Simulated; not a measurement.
Problem. Species: Rg. Configuration: [Rn] 5f14 6d10 7s1 (a chosen configuration; the ground configuration is not known). Calculated with a radial shooting solver on a logarithmic mesh with Libxc functionals: scalar-relativistic Kohn-Sham, PBEsol, spin-polarised, spherical densities, point nucleus; open shells are filled with parallel spins first (spin-orbit coupling, left out, can overturn this in heavy ions). Some entries of the table are withheld. Estimate them.

orbital  occ.  eigenvalue (hartree)  <r> (bohr)  <r^2> (bohr^2)
1s up       1             -6941.595    0.009895       0.0001431
1s down     1             -6941.594    0.009895       0.0001431
2s up       1             -1407.096     0.04163        0.002087
2s down     1             -1407.096     0.04163        0.002087
2p up       3             -1055.478     0.04206        0.002182
2p down     3             -1055.477     0.04206        0.002182
3s up       1             -375.6382      0.1088         0.01361
3s down     1             -375.6380      0.1088         0.01361
3p up       3             -281.9357      0.1187         0.01640
3p down     3             -281.9354      0.1187         0.01640
3d up       5             -225.6718      0.1095         0.01400
3d down     5             -225.6715      0.1095         0.01400
4s up       1             -106.4671      0.2323         0.06094
4s down     1             -106.4668      0.2323         0.06094
4p up       3             -76.23036      0.2613         0.07751
4p down     3             -76.22995      0.2613         0.07751
4d up       5             -54.82301      0.2698         0.08362
4d down     5             -54.82257      0.2698         0.08362
4f up       7             -34.78591      0.2564         0.07581
4f down     7             -34.78550      0.2564         0.07581
5s up       1             -27.17006      0.4594          0.2360
5s down     1             -27.16955      0.4594          0.2360
5p up       3             -17.15934      0.5332          0.3190
5p down     3             -17.15870      0.5332          0.3190
5d up       5              -9.40742      0.6029          0.4116
5d down     5              -9.40651      0.6029          0.4116
6s up       1              -4.68592      0.9461          0.9974
6s down     1              -4.68491      0.9460          0.9971
5f up       7              -2.31397      0.7304          0.6221
5f down     7              -2.31288      0.7303          0.6219
6p up       3              -2.06241       1.200           1.614
6p down     3              -2.05964       1.198           1.609
7s up       1              -0.32415         (1)           7.350
7s down     0              -0.30095         (2)           7.419
6d up       5              -0.24025       1.867           4.135
6d down     5              -0.22612       1.852           4.070

Solution. 
(1) 7s up <r> (bohr): 2.543
(2) 7s down <r> (bohr): 2.550

Time and hardware: the calculation behind this took 0.56 s on one thread (processor not recorded).
